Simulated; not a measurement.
Molecular dynamics of CH3F2Si

input.yaml

```yaml
crystal:
  periodic: [false, false, false]
  atoms:
    - { symbol: C, position_ang: [-0.272437, 0.733786, -0.220898] }
    - { symbol: Si, position_ang: [0.881845, -0.80024, -0.092602] }
    - { symbol: F, position_ang: [1.056982, -1.060624, 1.549031] }
    - { symbol: F, position_ang: [-0.082915, -2.091941, -0.533558] }
    - { symbol: H, position_ang: [-0.561575, 0.919417, -1.268774] }
    - { symbol: H, position_ang: [0.23578, 1.638344, 0.152702] }
    - { symbol: H, position_ang: [-1.196381, 0.593258, 0.3684] }
magnetization:
  spin_polarized: true
  initial_magnetization: 1
basis:
  gaussian: { orbitals: STO-3G }
hamiltonian:
  xc: pbe
  dispersion: d4
md:
  timestep: 2.5
  n_steps: 40
  ensemble: nve
  temperature: 400.0
  initial_velocities: maxwell_boltzmann
  seed: 915623
```

Launched with:

```bash
$ dft run input.yaml --threads 1 --pin off --max-ram 2048MiB --backend cpu --events-out ev --progress --plain --runs-dir out
```

It starts from a relaxed structure.

Output, in part (step lines, the closing report, with atoms numbered from 0):

```
md step     0: t =     0.00 fs  T =   400.0 K  F+E_penalty+E_count = -14203.12406071 eV  E_kin = 0.258520 eV  conserved = -14202.86554071 eV  (23 SCF iters)
[... lines left out ...]
Total energy: -14202.84440121 eV, -521.9449047109 hartree
Atom 0 at    -0.240310     0.763261    -0.165192 Å, force     0.136744     2.738230    -0.903837 eV/Å
Atom 1 at     0.871137    -0.802424    -0.116459 Å, force    -0.480961    -0.650428    -0.593842 eV/Å
Atom 2 at     1.024650    -1.014294     1.516759 Å, force     0.179371    -0.171263     0.546192 eV/Å
Atom 3 at    -0.064531    -2.169240    -0.515831 Å, force     0.367458     0.822641     0.144411 eV/Å
Atom 4 at    -0.395293     1.231733    -1.249960 Å, force     0.315060    -1.188617     2.431730 eV/Å
Atom 5 at     0.300731     1.593917     0.468717 Å, force    -1.029913    -1.534873    -1.239410 eV/Å
Atom 6 at    -1.249212     0.618691     0.308656 Å, force     0.512242    -0.015690    -0.385244 eV/Å
Dipole moment:     0.087828     0.082929    -0.079499 e Å
```

The steps, from the saved trajectory:

| time (fs) | T (K) | potential energy less start (eV) | conserved less start (meV/atom) |
| --- | --- | --- | --- |
| 0 | 400 | 0.000 | 0.00 |
| 2.5 | 235 | 0.351 | 34.87 |
| 5 | 293 | 0.313 | 34.74 |
| 7.5 | 266 | 0.340 | 36.21 |
| 10 | 120 | 0.459 | 39.77 |
| 12.5 | 285 | 0.112 | 5.33 |
| 15 | 118 | 0.379 | 28.10 |
| 17.5 | 329 | 0.107 | 8.75 |
| 20 | 277 | 0.295 | 30.84 |
| 22.5 | 247 | 0.406 | 43.84 |
| 25 | 285 | 0.286 | 30.31 |
| 27.5 | 96 | 0.487 | 41.57 |
| 30 | 207 | 0.198 | 10.45 |
| 32.5 | 112 | 0.291 | 15.01 |
| 35 | 175 | 0.221 | 10.76 |
| 37.5 | 254 | 0.209 | 16.32 |
| 40 | 243 | 0.402 | 43.01 |
| 42.5 | 327 | 0.335 | 41.11 |
| 45 | 198 | 0.494 | 51.93 |
| 47.5 | 174 | 0.334 | 26.90 |
| 50 | 202 | 0.177 | 7.07 |
| 52.5 | 115 | 0.289 | 15.01 |
| 55 | 264 | 0.124 | 5.19 |
| 57.5 | 216 | 0.424 | 43.51 |
| 60 | 429 | 0.385 | 57.63 |
| 62.5 | 327 | 0.511 | 66.20 |
| 65 | 256 | 0.321 | 32.51 |
| 67.5 | 289 | 0.124 | 7.43 |
| 70 | 158 | 0.366 | 29.90 |
| 72.5 | 338 | 0.142 | 14.53 |
| 75 | 147 | 0.542 | 54.10 |
| 77.5 | 424 | 0.422 | 62.57 |
| 80 | 343 | 0.467 | 61.46 |
| 82.5 | 372 | 0.242 | 31.94 |
| 85 | 352 | 0.277 | 35.08 |
| 87.5 | 321 | 0.647 | 85.22 |
| 90 | 404 | 0.579 | 83.09 |
| 92.5 | 303 | 0.484 | 60.18 |
| 95 | 206 | 0.369 | 34.82 |
| 97.5 | 240 | 0.253 | 21.39 |
| 100 | 237 | 0.280 | 24.94 |

The run went to its last step. The conserved energy changed by up to 85 meV per atom, so the integration failed: the time step of 2.5 fs is too long for the fastest motions that this run met, and the later frames carry no physical meaning.

The same pairs are bonded in the first frame and the last. Pairs count as bonded within 1.25 times the sum of covalent radii (0.12 Å more for H–H).

Last frame:

```xyz
7
Properties=species:S:1:pos:R:3
C -0.240 0.763 -0.165
Si 0.871 -0.802 -0.117
F 1.025 -1.014 1.517
F -0.065 -2.169 -0.516
H -0.395 1.232 -1.250
H 0.301 1.594 0.469
H -1.249 0.619 0.309
```

Run time: 68 s on 1 thread of Arm Neoverse V1, on a shared host, peak memory 0.096 GiB.
